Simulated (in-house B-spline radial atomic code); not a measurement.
# Binding energies in Ac⁴⁺

NIST's tabulated ground configuration is [Xe] 4f14 5d10 6s2 6p5; each binding energy is the energy of the ion with one electron taken from that subshell, relaxed, less that of the parent. Method: Dirac-Hartree-Fock, average of configuration, Fermi nucleus of rms radius 5.66974 fm. Calculated with an all-electron radial atomic-structure program (B-spline basis). Energies include first-order Breit, QED and recoil terms.

| subshell | X-ray name | binding energy (eV) | -ε (eV) | relaxation (eV) |
| --- | --- | --- | --- | --- |
| 1s | K | 106797 | 107551.7 | 99.8 |
| 2s | L1 | 19897.1 | 20045.0 | 58.9 |
| 3d3/2 | M4 | 3416.4 | 3457.6 | 34.4 |
| 3d5/2 | M5 | 3265.9 | 3303.9 | 33.4 |
| 4s | N1 | 1320.7 | 1338.7 | 13.6 |
| 4d3/2 | N4 | 725.4 | 738.6 | 12.3 |
| 4d5/2 | N5 | 690 | 702.2 | 11.9 |
| 4f5/2 | N6 | 361.2 | 373.4 | 12.5 |
| 4f7/2 | N7 | 352.6 | 364.3 | 12.2 |
| 5s | O1 | 322.8 | 328.0 | 4.3 |
| 5d3/2 | O4 | 128.1 | 131.0 | 2.9 |
| 5d5/2 | O5 | 121.9 | 124.5 | 2.7 |
| 6s | P1 | 81.76 | 82.55 | 0.63 |
| 6p | - | 57.77 | 58.29 | 0.46 |

Relaxation = -ε minus the binding energy without Breit, QED and recoil terms.

Emission lines follow as differences of binding energies, with λ = 12398.42 eV·Å / E:

```csv
line,holes,energy (eV),wavelength (Å)
M5-N7,3d5/2 → 4f7/2,2913.3,4.2558
M4-N6,3d3/2 → 4f5/2,3055.2,4.0581
```

Q: What does it cost to remove both a 5s and a 5d3/2 electron?

A: 472.27 eV, which is 21.29 eV more than the two single binding energies together.

Q: What does it cost to remove both a 4f5/2 and a 5s electron?

A: 712.09 eV, which is 28.07 eV more than the two single binding energies together.

Q: What does it cost to remove both a 3d5/2 and a 4d3/2 electron?

A: 4040.4 eV, which is 49.13 eV more than the two single binding energies together.

Time and hardware: 37 timed runs behind this took 1.4 to 2.2 s of wall time each (median 1.6 s), on one thread (processor not recorded).
